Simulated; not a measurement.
Several starts with the same atoms were relaxed. H6O3Si2, drawn as O[SiH2]O[SiH2]O. Multiplicity 1 throughout.

Start A:

```xyz
11

O     -1.2602     0.6025    -0.6422
Si    -0.5354    -0.9018    -1.0454
O      0.7932    -1.2159     0.0043
Si     0.8910     0.1247     1.0799
O     -0.3529     1.2447     0.7019
H     -0.7275     0.9429     0.1200
H     -1.5348    -1.9827    -0.9848
H     -0.0368    -0.8298    -2.4265
H      2.1941     0.7955     0.9413
H      0.7149    -0.3265     2.4696
H     -0.1456     1.5465    -0.2182
```
Charge 0, spin multiplicity 1.

Level of theory: PBE/def2-TZVP, restricted.

|  | start | first stationary point | final structure | point group; torsions O1-Si2-O3-Si4, Si2-O3-Si4-O5, H6-O1-Si2-O3 (°) | ΔE (kcal/mol) |
|---|---|---|---|---|---|
| A | torsions set: O1-Si2-O3-Si4 = 0 deg, Si2-O3-Si4-O5 = 0 deg, H6-O1-Si2-O3 = 0 deg | very flat minimum | same bonds | C1; -18, -45, 68 | 0.2 |
| B | flat 2D drawing with 0.05 A of noise | minimum | same bonds | C2; 112, 111, -72 | 0.8 |
| C | force-field geometry of the drawing | minimum | same bonds | C2; -50, -49, -72 | 0.3 |
| D | torsions set: O1-Si2-O3-Si4 = -120 deg, Si2-O3-Si4-O5 = 180 deg, H6-O1-Si2-O3 = -60 deg | minimum | same bonds | C1; -48, 60, -72 | 0.0 |
| E | torsions set: O1-Si2-O3-Si4 = 120 deg, Si2-O3-Si4-O5 = -120 deg, H6-O1-Si2-O3 = 0 deg | very flat minimum | same bonds | C1; -17, -45, 67 | 0.2 |
| F | torsions set: O1-Si2-O3-Si4 = 120 deg, Si2-O3-Si4-O5 = 0 deg, H6-O1-Si2-O3 = -120 deg | minimum | same bonds | C2; -98, -99, -70 | 0.2 |
| G | torsions set: O1-Si2-O3-Si4 = 0 deg, Si2-O3-Si4-O5 = 60 deg, H6-O1-Si2-O3 = -120 deg | minimum | same bonds | C1; -46, 59, -73 | 0.0 |

ΔE is the electronic energy of the final structure above the lowest one found. Bonds are judged by distance (1.2 times the sum of covalent radii, 1.32 for bridging hydrogen, 1.5 where pieces are held stiffly; atoms across a flat four-ring of two O, N, S or halogen bridges, and doubly bridged s-block atoms, are not joined). These are local relaxations, not a global search.
